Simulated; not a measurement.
A set of 12 reactions (isomerisation), with CCSD(T)/CBS values in kJ/mol:

```csv
reaction,ΔE
`C/N=C/OC` → `C1COCN1`,2.4
`O[SiH2][SiH](O)O` → `O[SiH](O)O[SiH3]`,-157.3
`[AlH2][CH2][SiH2][SiH3]` → `[AlH2][SiH2]C[SiH3]`,5.5
`CCOC(C)F` → `COCCCF`,61.3
`CC1CB1Br` → `CB/C=C/Br`,27.2
`OC(O)[SiH2]Cl` → `O[SiH](O)CCl`,-208.8
`CC(N)CO` → `CCOCN`,28.8
`COC[SiH2]C` → `CO[SiH](C)C`,-203.4
`OC[Te][SiH2]F` → `C[Si](O)(F)[TeH]`,-255.0
`CC(N)CO` → `CC(C)(N)O`,-19.3
`[CH3][In]([CH3])[O][SiH3]` → `C[CH2][InH][O][SiH3]`,44.8
`FC1=CC(F)C1(F)F` → `FC1=CC(F)(F)C1F`,-4.1
```

Isolated molecules relaxed with PBE0-D4/def2-TZVP; ΔE leaves out vibrations. CCSD(T)/CBS adds triple-zeta CCSD(T) − MP2 to the extrapolated MP2 energy (def2 sets, frozen cores). Double bonds are as drawn, so ΔE can hold a change between cis and trans. DFT in def2-TZVPP. B3LYP here is the variant with VWN-RPA as its local correlation; programs differ in this. def2 core potentials past Kr. For Br, In, Te outer-core shells are correlated without core-valence functions, which leaves a few kJ/mol of doubt a bond. Scalar relativity is left out up to krypton. Each species was taken in one conformer, which may not be the lowest.

Give the mean, mean absolute and largest difference (level minus CCSD(T)/CBS, kJ/mol) for: PBE-D4, PBE0-D4, B3LYP-D4, ωB97X-V, B2PLYP, PBE, PBE0, SCS-MP2/def2-TZVPP, CCSD/def2-TZVPP, CCSD(T)/def2-TZVPP, HF/def2-QZVPP, MP2/def2-QZVPP, MP2/CBS(def2), CCSD/CBS(def2). (Estimate.)

The program gave:
```
             level  mean  mean absolute  largest
            PBE-D4   9.0           10.7     32.1
           PBE0-D4   4.7            7.4     19.1
          B3LYP-D4   1.9            6.4     18.5
           ωB97X-V   2.1            5.1     15.2
            B2PLYP   0.7            3.9     15.6
               PBE   9.3           11.1     32.0
              PBE0   5.0            7.4     19.4
SCS-MP2/def2-TZVPP  -1.1            2.4    -10.7
   CCSD/def2-TZVPP  -1.0            2.2     -6.0
CCSD(T)/def2-TZVPP   0.5            1.7      4.8
     HF/def2-QZVPP  -7.4            9.1    -33.3
    MP2/def2-QZVPP  -1.1            4.1     -8.8
     MP2/CBS(def2)  -1.0            4.5    -10.1
    CCSD/CBS(def2)  -1.5            2.0     -4.4
```

The largest T1 diagnostic in the set is 0.014, for `C[CH2][InH][O][SiH3]` (customary mark 0.02).

CCSD(T)/CBS is a level of theory with its own doubt, and the functionals carry their triple-zeta basis error, so these figures describe this set and don't rank the functionals.

Wall-clock times of runs on species here (10 to 15 atoms): PBE-D4/def2-TZVPP single point (23 runs), 1.6 to 5.5 s each on 2 to 8 threads, plus one NVIDIA H100 GPU for 2 of the runs; B3LYP-D4/def2-TZVPP single point (23 runs), 2.6 to 11 s each on 2 to 8 threads, plus one NVIDIA H100 GPU for 2 of the runs; PBE0-D4/def2-TZVP relaxation (23 runs), 14 s to 1.8 min each on 2 to 8 threads, plus one NVIDIA H100 GPU for 2 of the runs; CCSD(T)/def2-TZVPP single point (23 runs), 12 s to 30 min each on 2 to 8 threads, plus one NVIDIA H100 GPU for 2 of the runs. They ran on various AMD EPYC, Arm Neoverse and Intel Xeon processors (where recorded). Some hosts and some GPUs were shared with other jobs. The program was a development build.
